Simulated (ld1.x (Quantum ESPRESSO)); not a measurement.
## Building the RRKJ potential for dysprosium (PBE, fully relativistic).

ld1.x (Quantum ESPRESSO) 7.5 was run on this input:

```
&input
   title='Dy', zed=66., rel=2, dft='PBE', iswitch=3,
   config='[Xe] 4f10 5d0 6s1 6p0', rel_dist='average',
   nld=7, rlderiv=3.65, eminld=-4.0, emaxld=5.0, deld=0.02
 /
 &inputp
   pseudotype=2, tm=.false., rho0=0.01, lloc=-1, rcloc=1.30,
   nlcc=.true., rcore=0.75,
   file_pseudopw='Dy.UPF', file_wfcaegen='ae.wfc', file_wfcncgen='nc.wfc', file_beta='beta', file_chi='chi'
 /
4
6S  1  0   1.00   0.00  3.05  3.05  0.0
5P  2  1   6.00   0.00  1.55  1.55  0.0
5D  3  2   0.00   0.00  3.35  3.35  0.0
4F  4  3  10.00   0.00  0.90  0.90  0.0
 &test
   configts(1)='4f10 5p6 5d0 6s1 6p0'
 /
```

Command:

```bash
ld1.x < Dy.in > Dy.out
```

Resulting log (shortened: banner, matrices, multipoles, cross overlaps and the repeated all-electron block are left out):

```
[... start of the log left out ...]
      Local pseudo, rcloc= 1.297 Estimated cut-off energy=    14.60 Ry

      Computing core charge for nlcc:

       r > 0.76 : true rho core
       r < 0.76 : rho core = a sin(br)/r    a=  50.42  b=   3.42

      Integrated core pseudo-charge :  17.08

     Fully relativistic calculation: |psi|^2

     Wfc 6S LC norm =  0.99996539 SC norm =  0.00003305 missing  0.00000157

     Wfc 5P LC norm =  0.99978190 SC norm =  0.00021810 missing  0.00000001

     Wfc 5P LC norm =  0.99980952 SC norm =  0.00019044 missing  0.00000004

     Wfc 5D LC norm =  0.99993681 SC norm =  0.00006317 missing  0.00000002

     Wfc 5D LC norm =  0.99994085 SC norm =  0.00005715 missing  0.00000200

     Wfc 4F LC norm =  0.99942950 SC norm =  0.00057050 missing  0.00000000

     Wfc 4F LC norm =  0.99944417 SC norm =  0.00055578 missing  0.00000005
     Message from routine compute phi:
     negative determinant

      ld=   0.102356 f2ae  0.329098 faenor  0.308008
           0        1266        1265   100.51884857996802

 %%%%%%%%%%%%%%%%%%%%%%%%%%%%%%%%%%%%%%%%%%%%%%%%%%%%%%%%%%%%%%%%%%%%%%%%%%%%%%
     Error in routine compute_chi (1):
     n is too large
 %%%%%%%%%%%%%%%%%%%%%%%%%%%%%%%%%%%%%%%%%%%%%%%%%%%%%%%%%%%%%%%%%%%%%%%%%%%%%%

     stopping ...
```

The run stopped because the Bessel-function wave could not be built (negative determinant in compute_phi), and the routine for χ then failed on it.

The run took about 0.67 s on one core of a shared server CPU.
